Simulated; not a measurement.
One start relaxed at several levels (unnamed code in def2-TZVP; the program runs unrestricted): [GeCl2]+, multiplicity 4.

```xyz
3

Ge     0.0249     0.0154     0.9331
Cl     1.0543     1.2472    -0.4980
Cl    -1.0792    -1.2626    -0.4351
```
Charge +1, spin multiplicity 4.

Bonds are judged by distance (1.2 times the sum of covalent radii, 1.32 for bridging hydrogen, 1.5 where pieces are held stiffly; atoms across a flat four-ring of two O, N, S or halogen bridges, and doubly bridged s-block atoms, are not joined).

The multiplicity alone is fixed; the levels may sit in different spatial states.

| level | first stationary point | lowering from it (kcal/mol) | final structure | point group | Cl–Ge bonds (Å) | lowest mode (cm⁻¹) | rough cost (core-s, shared machine) |
|---|---|---|---|---|---|---|---|
| PBE | minimum | 0.0 | same bonds, bent, 82° | C2v | 2.237 | 117 | 100 |
| r2SCAN | minimum | 0.0 | same bonds, bent, 82° | C2v | 2.200 | 130 | 200 |
| B3LYP (VWN5) | minimum | 0.0 | same bonds, bent, 81° | C2v | 2.241 | 129 | 90 |
| PBE0 | minimum | 0.0 | [?] | C2v | [?] | [?] | 90 |

Q: Estimate the withheld PBE0 entries.

A: 
- PBE0, final structure: same bonds, bent, 79°
- PBE0, Cl–Ge bonds (Å): 2.198
- PBE0, lowest mode (cm⁻¹): 153

PBE: At this level the state lies 91.3 kcal/mol above the end found at multiplicity 2.
PBE: At the end point <S²> = 3.75.
r2SCAN: At this level the state lies 90.7 kcal/mol above the end found at multiplicity 2.
r2SCAN, B3LYP (VWN5), PBE0: At the end point <S²> = 3.76.
B3LYP (VWN5): At this level the state lies 94.1 kcal/mol above the end found at multiplicity 2.
PBE0: At this level the state lies 93.8 kcal/mol above the end found at multiplicity 2.
